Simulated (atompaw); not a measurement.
PBE PAW (atompaw) dataset for iron (Fe), scalar-relativistic all-electron reference.

atompaw 4.2.0.5 input, output lines left out:

```
Fe 26
GGA-PBE scalarrelativistic loggrid 1500 logderivrange -6 5 276
4 4 3 0 0 0
4 0 1.5
4 1 0.5
3 2 6
0 0 0
c
c
c
v
c
v
v
v
3
2.40 1.85 1.95 1.25
y
-0.1
n
n
y
-0.2
n
y
-0.2
y
0.55
n
bloechl sinc
4 0 troulliermartins
```

All-electron outer shells of the reference configuration (PBE, scalar-relativistic, ld1.x):

```csv
shell,level (eV),outermost node (bohr),outermost maximum (bohr)
2p,-699.32,–,0.18
3s,-94.93,0.33,0.70
3p,-60.96,0.30,0.72
3d,-8.39,–,0.71
4s,-5.86,1.00,2.38
4p,-1.75,1.10,3.25
```

Task: Does the generator finish with these settings?

Result: No. atompaw 4.2.0.5 stopped with "atompaw: The overlap operator has at least one negative eigenvalue!": the overlap operator built from these waves and projectors is not positive definite.

The atompaw run behind this lasted 4.8 s of wall time on one thread (processor not recorded).
